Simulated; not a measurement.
Neutral hydrogen, configuration 1s1.

Calculated with a radial shooting solver on a logarithmic mesh with Libxc functionals: non-relativistic Kohn-Sham, LDA (Slater exchange, Perdew-Wang correlation), spin-polarised, spherical densities, point nucleus; open shells are filled with parallel spins first.

Energy parts (eV):
part                   energy
total                 -13.026
kinetic                12.699
electron-nucleus      -26.277
Hartree                 8.120
exchange-correlation   -7.568

Orbitals (lengths in bohr, moments of r in powers of bohr):
orbital  occ.  eigenvalue (eV)   <1/r>  <r^2>
1s up       1          -7.3203  0.9657  3.387

The highest occupied level is 1s up at -7.320 eV. Virial ratio -V/T = 2.02579. Spin moment in Bohr magnetons: 1. The density falls to 0.001 e/bohr^3 at r = 2.95 bohr. The spin density at the nucleus is 0.3023 e/bohr^3 (1s 0.3023), a Fermi contact field of 15.9 T. Summed over all electrons, <r^2> = 3.387 bohr^2, which gives a Langevin (diamagnetic) susceptibility term of -2.68 x 10^-6 cm^3/mol. For comparison, the ionisation energy in NIST's Atomic Spectra Database is 13.598 eV (theoretical). In exact Kohn-Sham theory the highest level is minus the ionisation energy, but local and semilocal functionals leave it too shallow, through self-interaction and a potential that decays too fast; potentials with the right tail come closer. The electron density at the nucleus is 0.3023 e/bohr^3.

The run behind this needed 0.03 s (wall time) on one thread (processor not recorded).
